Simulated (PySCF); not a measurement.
Fr⁷⁴⁺ (francium, charge +74) across methods

[Ne] 3s2 3p1, 2P determinant. All numbers are calculated (PySCF 2.14, scalar relativity by spin-free X2C-1e, in an uncontracted even-tempered set (19 s from 24 bohr⁻², ratio 2.2; 14 p from 31 bohr⁻², ratio 2.2; 5 d from 120 bohr⁻², ratio 2.4; 4 f from 180 bohr⁻², ratio 2.4; 4 g from 270 bohr⁻², ratio 2.4)). The B2PLYP total includes its PT2 part (frozen core); its orbital energies are those of the SCF part.

```tsv
method	E (hartree)	mean ε 3s α (eV)	mean ε 3s β (eV)	mean ε 3p α (eV)	Σ⟨r²⟩ (bohr²)	⟨S²⟩
B2PLYP	-17042.91	-10270.0	-10243.2	-9484.4	0.1076	0.750
PBE0	-17042.91	-10248.2	-10226.6	-9463.7	0.1076	0.750
M06-L	-17042.13	-10231.8	-10209.7	-9448.1	0.1075	0.750
LDA	-17029.09	-10224.0	-10208.0	-9441.3	0.1076	0.750
UHF	-17040.65937	-10304.7	-10269.4	-9517.0	0.1076	0.750
r2SCAN	-17042.91	-10233.2	-10212.3	-9450.3	0.1076	0.750
```

Question: Estimate the same row for PBE.

Answer: E (hartree) = -17043.48; mean ε 3s α (eV) = -10228.9; mean ε 3s β (eV) = -10211.8; mean ε 3p α (eV) = -9445.6; Σ⟨r²⟩ (bohr²) = 0.1075; ⟨S²⟩ = 0.750.

Spin-orbit coupling, absent here, splits the open shell strongly.

Time and hardware: 7 timed runs behind this took 1.2 to 23 s of wall time each (median 3.7 s), on one thread of Arm Neoverse N1. The hosts were shared with other jobs. Work shared with other runs, such as the integrals, isn't counted.
